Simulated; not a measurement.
Reactions of C₅H₉N, SMILES `CCCCC#N`.

Computed with an electronic-structure code on PBE0-D4/def2-TZVP structures; ΔE is electronic, products minus reactants. CCSD(T)/CBS is the MP2 limit (def2-TZVPP, def2-QZVPP) plus CCSD(T) − MP2 in def2-TZVPP, frozen cores. This one scheme is used for every species. DFT in def2-TZVPP. def2 core potentials past Kr. For Ge, Se, Sn, Te outer-core shells are correlated without core-valence functions, which leaves a few kJ/mol of doubt a bond. Scalar relativity is left out up to krypton. Each species was taken in one conformer, which may not be the lowest.

```tsv
reaction	CCSD(T)/CBS(def2) (eV)
`CCCCC#N` + `C[SiH](N)O` → `CN[SiH](C)O` + `CCCC#N`	?
`CCCCC#N` + `C#CC#N` → `N#CC#CC#N` + `CCCC`	0.23
`CCCCC#N` + CH₃NH₂ → `CCCNC` + `CC#N`	0.25
`CCCCC#N` + `C=CC(=O)O` → `C=CC(=O)OCCCC` + `C#N`	0.69
`CCCCC#N` + H₂Te → `CCC[TeH]` + `CC#N`	?
`CCCCC#N` + `C[NH][AlH2]` → `CC[N](C)[AlH2]` + `CCC#N`	0.30
`CCCCC#N` + `CCC#N` → `N#CCCCCC#N` + `CC`	0.01
`CCCCC#N` + H₂Se → `N#CC[SeH]` + `CCC`	0.28
`CCCCC#N` + `[CH3][GeH]([OH])[F]` → `CC[O][GeH]([CH3])[F]` + `CCC#N`	0.47
`CCCCC#N` + `[F][SnH2][F]` → `N#[C][SnH]([F])[F]` + `CCCC`	?
```

**Question.** Fill in the missing values. (Best estimate.)

**Answer.** Computed: `CCCCC#N` + `C[SiH](N)O` → `CN[SiH](C)O` + `CCCC#N`: +0.43 eV; `CCCCC#N` + H₂Te → `CCC[TeH]` + `CC#N`: -0.07 eV; `CCCCC#N` + `[F][SnH2][F]` → `N#[C][SnH]([F])[F]` + `CCCC`: -0.13 eV.

Largest T1 diagnostic: 0.015, for `C=CC(=O)O`.

Wall times of runs on species here (3 to 21 atoms): PBE0-D4/def2-TZVPP single point (27 runs), 0.25 to 4.8 s each on 2 to 5 threads, plus one NVIDIA H100 GPU for 4 of the runs; PBE0-D4/def2-TZVP vibrational analysis (24 runs), 1.5 s to 3.7 min each on 2 to 4 threads, plus one NVIDIA H100 GPU for 2 of the runs. They ran on various AMD EPYC, Arm Neoverse and Intel Xeon processors (where recorded). Some hosts and some GPUs were shared, and the program was a development build.
